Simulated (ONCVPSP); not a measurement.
## Which change was made? (Po, ONCV)

Po, optimised norm-conserving Vanderbilt (ONCV), made with ONCVPSP 4.0.1 (PBE, scalar-relativistic). Core [Xe], reference 4f14 5d10 6s2 6p2.5 (charge +1.5). Waves: 6s: rc 1.90 bohr, ncon 3, nbas 6, qcut 3.4 1/bohr, 2 projectors, debl 1.9 Ha; 6p: rc 2.45 bohr, ncon 4, nbas 7, qcut 3.4 1/bohr, 2 projectors, debl 2.5 Ha; 5d: rc 1.25 bohr, ncon 4, nbas 7, qcut 7.5 1/bohr, 2 projectors, debl 2.8 Ha; 4f: rc 0.50 bohr, ncon 4, nbas 9, qcut 39.8 1/bohr, 2 projectors, debl 2.7 Ha. Local part: polynomial inside 0.50 bohr (lpopt 5, dvloc0 0 Ha). Core correction: Teter function, fcfact 3.5, rcfact 1.3.

In the f channel the program set the typed energies aside and used -6.854, 0.250 Ha.

Cutoffs, loose and tight: the cutoffs (Ha) at which the residual kinetic energy of the hardest occupied pseudo-wave falls to 1 and 0.1 mHa per electron. They do not see the model core or the augmentation charge, which bear on the density cutoff. Test errors are all-electron minus pseudo excitation energies from the reference, over the configurations 4f14 5d10 6s2 6p4; 4f14 5d10 6s2 6p3; 4f14 5d10 6s2 6p2; 4f14 5d10 6s0 6p6; variants that change the core or the reference have their own tests.

The base gives: outcome: generated, projector energies reset by the program; cutoff, loose: 601 Ha; cutoff, tight: 664 Ha; bound ghosts: s, p; GHOST(+) flags above zero: s, d; largest test error (meV): -11.

Task: After one change the result is: outcome: generated, projector energies reset by the program; cutoff, loose: 509 Ha; cutoff, tight: 552 Ha; bound ghosts: s, p; GHOST(+) flags above zero: s, d; largest test error (meV): +6.7. Which change was it?
A. s: qcut 4.3; p: qcut 4.3; d: qcut 9.4; f: qcut 49.8
B. s: qcut 2.9; p: qcut 2.9; d: qcut 6.5; f: qcut 34.3
C. s: qcut 2.2; p: qcut 2.2; d: qcut 4.8; f: qcut 25.5

Result: B. The others give: s: qcut 2.2; p: qcut 2.2; d: qcut 4.8; f: qcut 25.5 → outcome: generated, projector energies reset by the program; cutoff, loose: 1349 Ha; cutoff, tight: 1731 Ha; bound ghosts: s, p; GHOST(+) flags above zero: d; largest test error (meV): -16 | s: qcut 4.3; p: qcut 4.3; d: qcut 9.4; f: qcut 49.8 → outcome: failed: ERROR pspot: first pseudo wave function has node, program will stop.

Timing: 4 timed runs behind this (1 unconverged or failed) lasted 0.35 to 7.5 s of wall time each, on one thread (processor not recorded).
